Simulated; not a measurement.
Calculated with an electronic-structure code (gas phase, PBE0-D4/def2-TZVP geometries, no zero-point term in ΔE). CCSD(T)/CBS adds triple-zeta CCSD(T) − MP2 to the extrapolated MP2 energy (def2 sets, frozen cores). This one scheme is used for every species. DFT in def2-TZVPP. B3LYP here is the variant with VWN-RPA as its local correlation; programs differ in this. One conformer a species, not always the lowest. Close contacts that the SMILES don't draw, and that count in the energies: Cl···Al 2.57 Å in `O[Si](F)([AlH2])CCl`.

`O[Si](F)([AlH2])CCl` + H₂ → `O[SiH](F)CCl` + `[AlH3]`  (hydrogenolysis of the Si–Al bond)

```csv
level,ΔE (eV)
BLYP-D4,-0.06
B3LYP-D4,-0.13
BHLYP-D4,-0.22
CAM-B3LYP-D4,-0.21
PBE-QIDH,-0.12
revPBE,-0.02
B3LYP,-0.24
HF/def2-TZVPP,-0.59
```

What does CCSD(T)/CBS give? (An estimate is asked.)

The program gave: -0.11 eV. The listed levels differ from it by 0.05, -0.02, -0.11, -0.10, -0.01, 0.09, -0.13, -0.48 eV.

What do rigid-rotor, harmonic-oscillator terms from PBE0-D4/def2-TZVP frequencies (298.15 K, 1 bar) make of the CCSD(T)/CBS value? (Best estimate.)

Computed: ΔZPE = +0.09 eV, ΔH = -0.07 eV, ΔS = 22 J/(mol·K), ΔG = -0.14 eV. Modes under 50 cm⁻¹ make the entropy rough.

Largest T1 diagnostic among the species: 0.012.

In def2-TZVPP, CCSD(T) changes the Hartree–Fock value by +0.43 eV (the triples alone add +0.08 eV) and MP2 changes it by +0.43 eV. From PBE to PBE0 (25 % exact exchange), in def2-TZVPP and without D4, ΔE moves by −0.09 eV. Leaving LDA and LC-ωPBE aside and taking each functional with its dispersion term where it has one, the values, not all of them listed here, spread over 0.39 eV, from B97M-V to PBE-D4. LDA lies +0.08 eV from PBE without D4.

CCSD(T)/CBS has its own doubt, a few kJ/mol and more with outer-core shells, so smaller differences from it don't rank the levels.

Wall times of runs on species here (2 to 11 atoms): BLYP-D4/def2-TZVPP single point (4 runs), 0.1 to 2.6 s each; BHLYP-D4/def2-TZVPP single point (4 runs), 0.1 to 3.9 s each; B97M-V/def2-TZVPP single point (4 runs), 0.15 to 8.5 s each; PBE0-D4/def2-TZVP vibrational analysis (4 runs), 0.15 s to 4.8 min each. They ran on 2 to 4 threads (processor not recorded). The program was a development build.
